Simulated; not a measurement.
Values are calculated unless marked as measured or tabulated.
Task: Pu54+, configuration [Kr] 4d4. Level of theory: Dirac Kohn-Sham, PBE, spin-unpolarised, spherical densities, point nucleus; open shells are shared between the two j in proportion to 2j + 1 (a radial shooting solver on a logarithmic mesh with Libxc functionals). Some entries of the table are withheld. Estimate them.

orbital,occ.,eigenvalue (eV),<1/r> (bohr^-1)
1s1/2,2,-125003.0,128.1
2s1/2,2,-25881.71,32.53
2p1/2,2,-25071.31,32.38
2p3/2,4,-20802.22,23.38
3s1/2,2,-8644.548,11.94
3p1/2,2,-8287.132,11.81
3p3/2,4,-7271.076,9.441
3d3/2,4,(1),9.318
3d5/2,6,(2),8.852
4s1/2,2,-3990.159,5.608
4p1/2,2,(3),5.517
4p3/2,4,(4),4.698
4d3/2,1.6,-3257.561,4.575
4d5/2,2.4,-3190.155,4.413

Result: 
(1) 3d3/2 eigenvalue (eV): -6727.870
(2) 3d5/2 eigenvalue (eV): -6522.685
(3) 4p1/2 eigenvalue (eV): -3830.609
(4) 4p3/2 eigenvalue (eV): -3497.501

The calculation behind this took 0.14 s of wall time on one thread (processor not recorded).
